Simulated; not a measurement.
All-electron atom: neutral dubnium in [Rn] 5f14 6d3 7s2 (the NIST ground configuration). Method: scalar-relativistic Kohn-Sham, Slater X-alpha with alpha = 0.759, spin-polarised, spherical densities, finite nucleus; open shells are filled with parallel spins first (spin-orbit coupling, left out, can overturn this in heavy ions); Fermi nuclear charge, rms radius 5.96 fm (estimated from 0.836 A^(1/3) + 0.57 fm); computed with a radial shooting solver on a logarithmic mesh with Libxc functionals.

Radial electron density D(r) = 4 pi r^2 rho(r):

```
   r/bohr * D(r) (the largest magnitude, 215, reaches the edge; | marks zero)
0.0007707 |        *
 0.001053 |           *
  0.00145 |                *
 0.001997 |                      *
  0.00275 |                             *
 0.003757 |                                   *
 0.005173 |                                       *
 0.007124 |                                        *
 0.009811 |                                     *
   0.0134 |                                  *
  0.01846 |                                     *
  0.02542 |                                                *
  0.03501 |                                                      *
  0.04782 |                                               *
  0.06586 |                                           *
   0.0907 |                                                    *
   0.1249 |                                              *
   0.1706 |                                   *
    0.235 |                                        *
   0.3236 |                           *
   0.4457 |               *
   0.6088 |              *
   0.8384 |         *
    1.155 |    *
     1.59 | *
    2.172 |*
    2.992 *
     4.12 *
    5.673 *
    7.751 *
    10.67 *
```

D(r) has 5 maxima, at r = 0.00632, 0.0345, 0.0990, 0.235, 0.540 bohr, and minima at 0.0138, 0.0613, 0.171, 0.464 bohr, inside which lie 1.80, 10.64, 30.31, 63.06 electrons.

Timing: the calculation behind this took 0.49 s (wall time) on one thread (processor not recorded).
